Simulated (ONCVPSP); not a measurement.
# What one change does to a pseudopotential (Pa (Z = 91), ONCV)

- Element: Pa
- Generator: ONCVPSP 4.0.1
- Type: optimised norm-conserving Vanderbilt (ONCV)
- Functional: PBEsol
- Relativity: scalar-relativistic
- Frozen core: [Xe] 4f14 5d10 6s2
- Valence charge: 11
- Reference configuration: 5f2 6p6 6d1 7s1.75 (charge +0.25)
- Partial waves: 7s: rc 3.20 bohr, ncon 4, nbas 7, qcut 1.8 1/bohr, 3 projectors, debl 3.8 Ha; 6p: rc 2.60 bohr, ncon 4, nbas 8, qcut 6.1 1/bohr, 3 projectors, debl 1.6 Ha; 6d: rc 3.10 bohr, ncon 5, nbas 8, qcut 2.9 1/bohr, 1 projector; 5f: rc 1.95 bohr, ncon 4, nbas 9, qcut 7.1 1/bohr, 2 projectors, debl 0.8 Ha
- Local potential: polynomial inside 1.25 bohr (lpopt 5, dvloc0 0 Ha)
- Core correction: Teter function, fcfact 2, rcfact 1.6

All-electron outer shells of the reference configuration (PBEsol, scalar-relativistic, ld1.x):

```
shell  level (eV)  outermost node (bohr)  outermost maximum (bohr)
   6s      -47.13                   0.80                      1.39
   6p      -23.81                   0.91                      1.65
   7s       -5.38                   1.79                      3.50
   5f       -3.76                   0.45                      1.11
   6d       -3.67                   1.10                      2.46
```

Change: d: rc 4.3.

Cutoffs: the cutoffs (Ha) at which the residual kinetic energy of the hardest occupied pseudo-wave falls to 1 and 0.1 mHa per electron; they do not see the model core or the augmentation charge, which bear on the density cutoff. Errors are all-electron minus pseudo energies relative to the spin-unpolarised reference configuration.

Predict the effect on cutoff, ghosts and configuration errors.

The potential gets neither clearly harder nor softer (24 Ha and 68 Ha → 24 Ha and 68 Ha); both files keep a bound ghost (s); the lowest positive-energy flag moves from d at 0.2 eV to d at 0.4 eV; the number of tests with a reliable result goes from 3 to 4; of the 3 tests that both files solve, the error grows in 1 and shrinks in 0 by more than 15 % and 0.3 meV (median size 4.6 → 4.9 meV).

| quantity | base | changed |
| --- | --- | --- |
| cutoff, loose | 24 Ha | 24 Ha |
| cutoff, tight | 68 Ha | 68 Ha |
| loose cutoff by channel | s 1.7 Ha, p 10 Ha, d 4.3 Ha, f 24 Ha | s 1.7 Ha, p 10 Ha, d 3.7 Ha, f 24 Ha |
| bound ghosts | s | s |
| GHOST(+) flags under 300 eV | d at 0.2 eV, p at 58.1 eV, s at 110.7 eV | d at 0.4 eV, p at 58.1 eV, s at 110.7 eV |
| tests with a reliable result | 3 of 4 | 4 of 4 |
| error for 5f2 6p6 6d1 7s2, meV [ΔE -1.20 eV] | +0.5 | +0.5 |
| error for 5f2 6p6 6d1 7s1, meV [ΔE 5.43 eV] | -4.6 | -4.9 |
| error for 5f2 6p6 6d1 7s0, meV [ΔE 17.25 eV] | -22 | -27 |
| s: phases at 3.26 bohr within 0.05 rad from the reference energy up to (Ha; the scan ends near 5) | 1.7 | 1.7 |
| p: phases at 2.64 bohr within 0.05 rad from the reference energy up to (Ha; the scan ends near 5) | to the end of the scan | to the end of the scan |
| f: phases at 1.98 bohr within 0.05 rad from the reference energy up to (Ha; the scan ends near 5) | 2.1 | 2.1 |
| rms error of d²Exc/dni dnj with the model core, mHa | 3.03 | 3.04 |

 A true bound ghost makes a file unfit for plane-wave use even where its test errors are small: the radial tests pick states by their node count and pass the ghost by.

Cost: the ONCVPSP run behind this needed 6.5 s (wall time) on one thread (processor not recorded).
